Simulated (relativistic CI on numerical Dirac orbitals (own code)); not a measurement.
Calculated at this level of theory: Dirac-Coulomb-Breit CI, KLI orbitals optimised for each configuration, a model potential for QED, unscaled Slater integrals (own radial code, finite nucleus).

Configurations in the expansion (outside the closed core [Ne]): 3s, 3p, 3d, 4s, 4p, 4d, 4f, 5s, 5p, 5d, 5f, 5g, 6s, 6p, 6d, 7s, 7p. Levels of other configurations are missing.

At this charge energies of transitions that change n are usually good to better than 1 %, and those within a shell (Δn = 0) to a few per cent.

Outline of the computed level scheme of Bk LXXXVII. Lowest level of each configuration: 3s 2S_1/2 at 0.00 eV; 3p 2P°_1/2 at 250.82 eV; 3d 2D_3/2 at 1923.90 eV; 4s 2S_1/2 at 6418.59 eV; 4p 2P°_1/2 at 6520.69 eV; 4d 2D_3/2 at 7197.07 eV; 4f 2F°_5/2 at 7371.40 eV; 5s 2S_1/2 at 9246.97 eV; 5p 2P°_1/2 at 9297.63 eV.

Some strong electric-dipole decays among the lowest 15 levels: 4f 2F°_7/2 → 3d 2D_5/2 (8.1e+14 s⁻¹); 4f 2F°_5/2 → 3d 2D_3/2 (7.9e+14 s⁻¹); 4d 2D_5/2 → 3p 2P°_3/2 (3.9e+14 s⁻¹); 4d 2D_3/2 → 3p 2P°_1/2 (2.7e+14 s⁻¹); 4p 2P°_1/2 → 3s 2S_1/2 (2.5e+14 s⁻¹); 4s 2S_1/2 → 3p 2P°_3/2 (2.2e+14 s⁻¹); 5p 2P°_1/2 → 3s 2S_1/2 (1.3e+14 s⁻¹); 5s 2S_1/2 → 3p 2P°_3/2 (9.6e+13 s⁻¹).

The run behind this took 0.99 s (wall time) on one thread (processor not recorded).
